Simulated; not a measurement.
An input meant for C6H18Mo2⁻, that is Mo2(Me)6 with one electron more (charge -1, doublet; atoms displaced at random, 0.03 Å in each coordinate).

```yaml
crystal:
  periodic: [false, false, false]
  atoms:
    - {symbol: Mo, position_ang: [-1.073645, -0.107648, -0.224204]}
    - {symbol: C, position_ang: [-1.385626, -2.243174, 0.009534]}
    - {symbol: C, position_ang: [-2.015702, 0.944607, 1.270749]}
    - {symbol: C, position_ang: [-1.279215, 0.565593, -2.124094]}
    - {symbol: Mo, position_ang: [1.153807, 0.119680, 0.199986]}
    - {symbol: C, position_ang: [1.136372, 1.348308, 1.912637]}
    - {symbol: C, position_ang: [1.782819, 1.059850, -1.538205]}
    - {symbol: C, position_ang: [1.858629, -1.822428, 0.525343]}
    - {symbol: H, position_ang: [-1.259717, -2.494386, 1.069078]}
    - {symbol: h, position_ang: [-0.647283, -2.841018, -0.591626]}
    - {symbol: H, position_ang: [-2.381155, -2.470213, -0.290391]}
    - {symbol: H, position_ang: [-1.702435, 0.819046, 2.298651]}
    - {symbol: H, position_ang: [-3.152277, 0.821915, 1.175028]}
    - {symbol: H, position_ang: [-1.777835, 2.048200, 1.049801]}
    - {symbol: H, position_ang: [-0.997285, 1.639518, -2.329751]}
    - {symbol: H, position_ang: [-2.393744, 0.534737, -2.420113]}
    - {symbol: H, position_ang: [-0.775617, -0.075867, -2.838769]}
    - {symbol: H, position_ang: [0.545996, 2.275549, 1.875262]}
    - {symbol: H, position_ang: [2.150892, 1.667896, 2.149252]}
    - {symbol: H, position_ang: [0.746318, 0.760425, 2.716656]}
    - {symbol: H, position_ang: [2.923617, 1.145101, -1.372837]}
    - {symbol: H, position_ang: [1.355879, 2.067324, -1.574398]}
    - {symbol: H, position_ang: [1.610334, 0.549216, -2.473736]}
    - {symbol: H, position_ang: [1.788222, -2.376875, -0.444545]}
    - {symbol: H, position_ang: [1.223207, -2.444211, 1.295887]}
    - {symbol: H, position_ang: [2.859625, -1.706981, 0.877050]}
basis:
  gaussian: {orbitals: def2-mTZVP, nuclear_model: gaussian}
total_charge: -1
magnetization: {spin_polarized: true, initial_magnetization: 1}
hamiltonian: {xc: {name: HF}}
scf: {lower_state_search: full}
```

```sh
$ dft run in.yaml --threads 4 --pin off --events-out ev --progress --plain --max-ram 6963MiB
```

It prints (some lines left out):

```
Error: YAML parse error: error: line 13 column 16: `h` is not an element symbol (H … Og, case-exact)
11 |     - {symbol: C, position_ang: [1.858629, -1.822428, 0.525343]}
12 |     - {symbol: H, position_ang: [-1.259717, -2.494386, 1.069078]}
13 |     - {symbol: h, position_ang: [-0.647283, -2.841018, -0.591626]}
14 |     - {symbol: H, position_ang: [-2.381155, -2.470213, -0.290391]}
15 |     - {symbol: H, position_ang: [-1.702435, 0.819046, 2.298651]}
```

In this input an element symbol is wrong. The input was rejected before any iteration.

Cost: the run behind this (26 atoms in its input) lasted 0.05 s of wall time on 4 threads of Arm Neoverse V1. The host was shared, so the time is rough. The program was a development build.
